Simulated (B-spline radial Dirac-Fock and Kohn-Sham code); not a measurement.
# Core and valence levels of Fe⁷⁺

System: iron as Fe⁷⁺ in the configuration [Ar] 3d1, inside a Watson sphere of charge -7 and radius 2.2 Å (a model of the Madelung potential; inside it an electron's potential energy is raised by 45.8 eV); nuclear rms radius 3.7377 fm (A = 56).

Calculated with a radial B-spline solver, using multi-electron Dirac-Fock with separately optimised hole states, Breit and Lamb-shift corrections added in first order. Electron correlation is not included. Energies are counted from the vacuum level.

All terms are in eV, carry their sign (relaxation lowers the binding energy) and add up to the binding energy; ⟨r⟩ is the mean radius of the orbital in the initial state.

```
  subshell  −ε (Koopmans)  relaxation  Gaunt  retardation    QED  binding energy  ⟨r⟩ (bohr)
    K (1s)         7280.8      -32.31  -8.35         0.52  -3.59          7237.1       0.058
   L1 (2s)          989.2       -9.71  -0.53         0.01  -0.36           978.6       0.265
L2 (2p1/2)          862.9      -11.26  -0.98         0.10   0.05           850.8       0.232
L3 (2p3/2)          850.2      -11.08  -0.67         0.11   0.02           838.6       0.235
   M1 (3s)          204.3       -1.31  -0.07         0.00  -0.06           202.9       0.759
M2 (3p1/2)          162.1       -1.34  -0.13         0.02   0.01           160.6       0.776
M3 (3p3/2)          160.1       -1.31  -0.08         0.02   0.00           158.8       0.782
 M4,5 (3d)          105.3       -1.27   0.01         0.00   0.01           104.1       0.783
```

For the deepest level, K (1s), the Breit terms make up -0.108 % of the binding energy, QED -0.050 % and orbital relaxation -0.446 %.
